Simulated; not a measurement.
The numbers below are computed, except where a source is named.
The protactinium ion Pa38+, configuration [Kr] 4d10 4f7.

Level of theory: Dirac Kohn-Sham, BLYP, spin-unpolarised, spherical densities, finite nucleus; open shells fill j = l - 1/2 first; Fermi nuclear charge, rms radius 5.6995 fm (a radial shooting solver on a logarithmic mesh with Libxc functionals).

Energy parts (eV):
| part | energy |
|---|---|
| total | -720599.74 |
| kinetic | 880397.73 |
| electron-nucleus | -1777996.18 |
| Hartree | 188214.75 |
| exchange-correlation | -11216.05 |

Orbitals (lengths in bohr, moments of r in powers of bohr; <r^-3> diverges for s and p1/2; r(90%) holds 90 % of the orbital's charge):
orbital,occ.,eigenvalue (eV),<r^4>,r(90%),<r^-3>,<1/r>
1s1/2,2,-114085.5,2.080e-07,0.0257,-,120.1
2s1/2,2,-22387.92,0.00002835,0.0909,-,30.31
2p1/2,2,-21654.44,0.00001623,0.0788,-,30.29
2p3/2,4,-18026.64,0.00003011,0.0921,33980,22.51
3s1/2,2,-6682.415,0.0009937,0.220,-,11.08
3p1/2,2,-6346.487,0.0008418,0.212,-,11.00
3p3/2,4,-5506.683,0.001312,0.236,8468,8.947
3d3/2,4,-4967.877,0.0008289,0.212,1504,8.841
3d5/2,6,-4796.105,0.0009412,0.218,1165,8.423
4s1/2,2,-2645.356,0.01770,0.449,-,4.937
4p1/2,2,-2493.616,0.01761,0.450,-,4.844
4p3/2,4,-2253.629,0.02527,0.492,2480,4.149
4d3/2,4,-2011.102,0.02446,0.490,425.1,4.003
4d5/2,6,-1964.294,0.02688,0.502,323.4,3.860
4f5/2,6,-1656.794,0.02191,0.480,84.56,3.654
4f7/2,1,-1643.426,0.02282,0.485,79.70,3.602

The highest occupied level is 4f7/2 at -1643.4 eV. For comparison, the ionisation energy in NIST's Atomic Spectra Database is 1670 eV (theoretical). In exact Kohn-Sham theory the highest level is minus the ionisation energy, but local and semilocal functionals leave it too shallow, through self-interaction and a potential that decays too fast; potentials with the right tail come closer. The electron density at the nucleus is 5.715e+06 e/bohr^3. The density falls to 0.001 e/bohr^3 at r = 1.02 bohr. Summed over all electrons, <r^2> = 3.583 bohr^2, which gives a Langevin (diamagnetic) susceptibility term of -2.84 x 10^-6 cm^3/mol.

Beside tabulated values, note that spin-unpolarised runs miss the spin-polarisation part of the exchange energy of open shells.

The calculation behind this needed 0.12 s of wall time on one thread (processor not recorded).
